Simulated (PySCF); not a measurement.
F$_{4}$Te, triplet, at a GFN2-xTB geometry (a higher spin typed on purpose: for a closed-shell molecule this is an excited state) (core potentials on Te).

Here is a job for PySCF.
```python
from pyscf import gto, scf, dft

mol = gto.M(
    atom='''
Te   -0.01212984    0.00717280    0.04829380
F    -0.14724257    1.81387706    1.04877868
F     0.21441232   -1.52023906   -1.22691457
F    -0.48009114   -1.44291290    1.44888990
F     0.48300493    1.10783207   -1.54978487
''',
    basis='def2-svp',
    ecp={'Te': 'def2-svp'},
    spin=2,
    verbose=4,
)

mf = dft.UKS(mol)
mf.xc = 'b3lyp'
mf.kernel()
mf.analyze()
```

Q: Estimate the dipole moment that PySCF with B3LYP/def2-SVP returns for this input.

A: 0.71 D

Q: Predict the HOMO energy from B3LYP/def2-SVP.

A: -8.35 eV

Q: What <S^2> does B3LYP/def2-SVP give?

A: 2.011

Q: What number of basis functions does B3LYP/def2-SVP give?

A: 82

Q: Give the nuclear repulsion energy at the level B3LYP/def2-SVP.

A: 305.8612 Eh

These values belong to the state on which the SCF converged, which isn't shown to be the lowest.
